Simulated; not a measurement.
Cf5+, 93 electrons, occupied as [Rn] 5f7. Method: scalar-relativistic Kohn-Sham, BLYP, spin-polarised, spherical densities, finite nucleus; open shells are filled with parallel spins first (spin-orbit coupling, left out, can overturn this in heavy ions); Fermi nuclear charge, rms radius 5.84 fm (estimated from 0.836 A^(1/3) + 0.57 fm); computed with a radial shooting solver on a logarithmic mesh with Libxc functionals.

Local quantities along the radius. ELF = 1/(1 + alpha^2) is the electron localisation function; alpha = (tau - tau_W)/tau_unif compares the Pauli kinetic energy density with that of the uniform gas (summed over spins). tau is taken from the large components.

```
   r/bohr * ELF (the largest magnitude, 1, reaches the edge; | marks zero)
0.0007885 |                                                      *
 0.000918 |                                                      *
  0.00106 |                                                      *
 0.001224 |                                                      *
 0.001414 |                                                      *
 0.001633 |                                                      *
 0.001886 |                                                      *
 0.002178 |                                                      *
 0.002536 |                                                      *
 0.002928 |                                                      *
 0.003382 |                                                      *
 0.003906 |                                                      *
 0.004511 |                                                      *
 0.005209 |                                                     *
 0.006016 |                                                     *
 0.007004 |                                                   *
 0.008088 |                                                 *
 0.009341 |                                             *
  0.01079 |                                     *
  0.01246 |                             *
  0.01439 |                     *
  0.01662 |                  *
  0.01934 |                  *
  0.02234 |                       *
   0.0258 |                              *
   0.0298 |                                    *
  0.03441 |                                        *
  0.03974 |                                        *
   0.0459 |                                    *
  0.05343 |                            *
  0.06171 |                    *
  0.07127 |                  *
   0.0823 |                        *
  0.09505 |                                *
   0.1098 |                                     *
   0.1268 |                                    *
   0.1476 |                           *
   0.1704 |                  *
   0.1968 |                  *
   0.2273 |                            *
   0.2625 |                                    *
   0.3032 |                                      *
   0.3502 |                                *
   0.4077 |                    *
   0.4708 |                *
   0.5437 |                       *
   0.6279 |                                 *
   0.7252 |                                  *
   0.8375 |                             *
   0.9672 |                        *
    1.126 |                        *
      1.3 |                            *
    1.502 |                                *
    1.734 |                               *
    2.003 |                          *
    2.313 |               *
    2.672 |     *
     3.11 |*
    3.592 *
    4.148 *
    4.791 *
```

On this mesh the ELF has minima near r = 0.017, 0.071, 0.20, 0.47, 0.97 bohr, which separate the shells, and maxima near 0.040 (0.74), 0.11 (0.70), 0.30 (0.71), 0.73 (0.63), 1.5 (0.60).

Self-consistent cycle (total energy in hartree, residual of the potential): 1: -32861.17496, 3e+01; 2: -32900.63786, 2e+01; 3: -32909.80501, 2e+00; 4: -32909.14246, 1e+00; 5: -32909.34564, 3e-01; 6: -32909.36644, 6e-02; 7: -32909.36788, 5e-03; 8: -32909.36788, 3e-03; 9: -32909.36789, 9e-05; 10: -32909.36789, 4e-05; 11: -32909.36789, 4e-06; 12: -32909.36789, 3e-06; 13: -32909.36789, 1e-07; 14: -32909.36789, 2e-08; 15: -32909.36789, 8e-09.

The run behind this took 0.36 s (wall time) on one thread (processor not recorded).
